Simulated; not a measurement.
Species: Sc+. Configuration: [Ar] 3d1 4s1. Method: non-relativistic Kohn-Sham, PBE, spin-polarised, spherical densities, point nucleus; open shells are filled with parallel spins first; computed with a radial shooting solver on a logarithmic mesh with Libxc functionals.

Radial electron density D(r) = 4 pi r^2 rho(r):

r (bohr)  D(r) (e/bohr)  spin D(r)
0.01079           5.754    0.00274
0.01236           7.071    0.00335
0.01416           8.607    0.00405
0.01636           10.47    0.00488
0.01874           12.45    0.00572
0.02147           14.58    0.00659
0.02459           16.80    0.00741
0.02818           19.01    0.00810
0.03228           21.07    0.00856
0.03699           22.81    0.00864
0.04237           24.07    0.00821
0.04855           24.68    0.00715
0.05607           24.54    0.00531
0.06423           23.68    0.00296
0.07359           22.27   0.000295
0.08431           20.62   -0.00219
0.0966            19.15   -0.00378
0.1107            18.32   -0.00362
0.1268            18.47  -0.000869
0.1453            19.70    0.00500
0.1664            21.78     0.0140
0.1922            24.22     0.0261
0.2202            25.89     0.0390
0.2523            26.13     0.0526
0.289             24.51     0.0677
0.3311            21.12     0.0878
0.3794            16.65      0.119
0.4346            12.20      0.167
0.498             8.824      0.237
0.5705            7.126      0.327
0.6589            7.082      0.433
0.7549            7.973      0.520
0.8648            8.816      0.574
0.9908            8.898      0.586
1.135             7.998      0.562
1.301             6.379      0.524
1.49              4.542      0.497
1.707             2.940      0.493
1.956             1.802      0.512
2.259             1.098      0.537
2.588            0.7601      0.542
2.965            0.5767      0.505
3.397            0.4391      0.420
3.891            0.3073      0.303
4.458            0.1886      0.188
5.108           0.09915     0.0991
5.852           0.04364     0.0436
6.705           0.01557     0.0156
7.743          0.003990    0.00399
8.871         0.0008264   0.000826
10.16         0.0001255   0.000125

D(r) has 3 maxima, at r = 0.0509, 0.240, 0.937 bohr, and minima at 0.116, 0.613 bohr, inside which lie 2.14, 10.39 electrons.

Run time: the calculation behind this needed 0.16 s of wall time on one thread (processor not recorded).
